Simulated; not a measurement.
Computed with an electronic-structure code on PBE0-D4/def2-TZVP structures; ΔE is electronic, products minus reactants. CCSD(T)/CBS is the MP2 limit (def2-TZVPP, def2-QZVPP) plus CCSD(T) − MP2 in def2-TZVPP, frozen cores. Functionals use def2-TZVPP. Each species was taken in one conformer, which may not be the lowest.

`O=C[SiH](O)S` → `O[Si]1(S)CO1`  (isomerisation)

```
       species  ωB97X-V energy (Eh)
`O=C[SiH](O)S`           -878.64085
`O[Si]1(S)CO1`           -878.65616
```

Task: Work out ΔE.

Result: ΔE = (-878.65616) − (-878.64085) = -0.01531 Eh = -40.2 kJ/mol. CCSD(T)/CBS gives -41.7 kJ/mol.

Largest T1 diagnostic among the species: 0.014.

From PBE to PBE0 (25 % exact exchange), in def2-TZVPP and without D4, ΔE moves by −6.8 kJ/mol. In def2-TZVPP, CCSD(T) changes the Hartree–Fock value by −21.7 kJ/mol (the triples alone add −0.3 kJ/mol) and MP2 changes it by −32.9 kJ/mol.

Wall-clock times of runs on species here: CCSD(T)/def2-TZVPP single point (2 runs), 59 s to 1.9 min each. They ran on 4 threads of AMD EPYC 7R43 or Intel Xeon Platinum 8488C. Shared hosts; development build.
